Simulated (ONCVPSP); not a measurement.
## PW91 ONCV dataset for francium (Fr), scalar-relativistic all-electron reference.

francium (Fr), optimised norm-conserving Vanderbilt (ONCV), made with ONCVPSP 4.0.1 (PW91, scalar-relativistic). Core [Xe] 4f14 5d10, reference 6s2 6p6 6d1. Waves: 6s: rc 3.00 bohr, ncon 4, nbas 7, qcut 3.9 1/bohr, 2 projectors, debl 3 Ha; 6p: rc 2.95 bohr, ncon 4, nbas 6, qcut 5.2 1/bohr, 2 projectors, debl 1.3 Ha; 6d: rc 4.00 bohr, ncon 3, nbas 6, qcut 2.8 1/bohr, 3 projectors, debl 3.8 Ha. Local part: polynomial inside 2.45 bohr (lpopt 5, dvloc0 1 Ha). Core correction: Teter function, fcfact 5.5, rcfact 1.7.

All-electron outer shells of the reference configuration (PW91, scalar-relativistic, ld1.x):

| shell | level (eV) | outermost node (bohr) | outermost maximum (bohr) |
| --- | --- | --- | --- |
| 6s | -29.14 | 0.88 | 1.58 |
| 6p | -12.87 | 1.01 | 1.93 |
| 6d | -0.61 | 1.28 | 4.04 |

(1) Does this generation succeed?

Results:

(1) No. ONCVPSP 4.0.1 stopped with "test_data: must have ncon+3 <= nbas <= ncon+5, l= 1": the input breaks a rule of the program on the basis size: nbas must lie between ncon + 3 and ncon + 5.

Cost: the ONCVPSP run behind this lasted 0.01 s of wall time on one thread (processor not recorded).
